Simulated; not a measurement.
Start from `C[S][Ti]([Cl])([Cl])[Cl]` and change one atom or group to get `[Cl][Ti]([Cl])([Cl])[Br]`.

PBE0-D4/def2-TZVP geometries, multiplicity 1. Each molecule was computed in one conformer, which needn't be the lowest.

Scalar relativity is left out up to krypton. Spin–orbit coupling is left out; it splits and shifts lone-pair levels of the heavy atoms by tenths of an eV.

| property | `C[S][Ti]([Cl])([Cl])[Cl]` |
| --- | --- |
| zero-point energy (PBE0-D4/def2-TZVP) / kJ/mol | 113.7 |
| HOMO energy (ωB97M-V/def2-TZVPP) / eV | -9.95 |
| HOMO energy (B3LYP/def2-TZVPP) / eV | -7.61 |
| LUMO energy (B3LYP/def2-TZVPP) / eV | -3.64 |
| HOMO energy (PBE0/def2-TZVPP) / eV | -7.84 |
| size of the dipole moment (B3LYP/def2-TZVPP) / D | 2.19 |

**Question.** What does the change do to each property? (Best estimate.)

**Answer.** Computed: 
```
                                        property  `[Cl][Ti]([Cl])([Cl])[Br]`  shift
  zero-point energy (PBE0-D4/def2-TZVP) / kJ/mol                        14.3  -99.4
           HOMO energy (ωB97M-V/def2-TZVPP) / eV                      -11.30  -1.35
             HOMO energy (B3LYP/def2-TZVPP) / eV                       -8.89  -1.28
             LUMO energy (B3LYP/def2-TZVPP) / eV                       -3.93  -0.29
              HOMO energy (PBE0/def2-TZVPP) / eV                       -9.17  -1.33
size of the dipole moment (B3LYP/def2-TZVPP) / D                        0.16  -2.03
```

With PBE0 the HOMO falls by 1.33 eV and the LUMO falls by 0.29 eV, so the gap widens by about 1.04 eV. PBE moves the HOMO by -1.22 eV and ωB97M-V by -1.35 eV. The zero-point energy changes by -99.4 kJ/mol with -12 modes. Dipoles are sizes alone; their direction can turn.

B3LYP here is the variant with VWN-RPA as its local correlation; programs differ in this.

Wall times of runs on species here (5 to 9 atoms): PBE0-D4/def2-TZVPP single point (2 runs), 4.6 to 5.5 s each; B97M-V/def2-TZVPP single point (2 runs), 11 s each; wB97M-V/def2-TZVPP single point (2 runs), 16 to 19 s each; PBE0-D4/def2-TZVP relaxation (2 runs), 28 s each; PBE0-D4/def2-TZVP vibrational analysis (2 runs), 76 s to 2.2 min each. They ran on 4 to 8 threads of Arm Neoverse V2 (where recorded). Some hosts were shared with other jobs. The program was a development build.
